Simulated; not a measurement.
One group Y is varied and pulled off as a radical: adamantane-like cage (HSn)3(YSn)O6. Gas-phase values, no solvent. Each species was relaxed from one start; no search for lower structures was made at this level. In the def2 sets, heavy atoms carry core potentials. Strings in code marks are SMILES.

The HOMO–LUMO gap from two functionals at the same geometries (B3LYP-D3(BJ)/def2-SVP), both: PBE-D3(BJ)/def2-SVP and B3LYP-D3(BJ)/def2-SVP. B3LYP has the VWN-RPA correlation part, as in Gaussian.

| species | PBE-D3(BJ)/def2-SVP (eV) | B3LYP-D3(BJ)/def2-SVP (eV) |
|---|---|---|
| Y = isopropyl (adamantane-like cage (HSn)3(isopropylSn)O6) | 3.73 | 5.63 |
| Y = n-butyl (adamantane-like cage (HSn)3(n-butylSn)O6) | 3.74 | 5.70 |
| Y = tert-butyl (adamantane-like cage (HSn)3(tert-butylSn)O6) | 3.71 | 5.49 |
| Y = vinyl (adamantane-like cage (HSn)3(vinylSn)O6) | 3.75 | 5.71 |
| Y = allyl (adamantane-like cage (HSn)3(allylSn)O6) | 3.58 | 5.03 |
| Y = benzyl | 3.35 | 4.66 |
| Y = phenyl | 3.74 | 5.46 |
| Y = trifluoromethyl | 3.66 | 5.60 |
| Y = cyclopentyl | 3.74 | 5.70 |
| Y = but-3-enyl (adamantane-like cage (HSn)3(but-3-enylSn)O6) | 3.73 | 5.36 |

Over these rows, drawn at random from the members with no instability flagged (it was tested for open shells, ions and some series alone), PBE minus B3LYP-D3(BJ): mean -1.76 eV, from -1.96 eV to -1.31 eV.
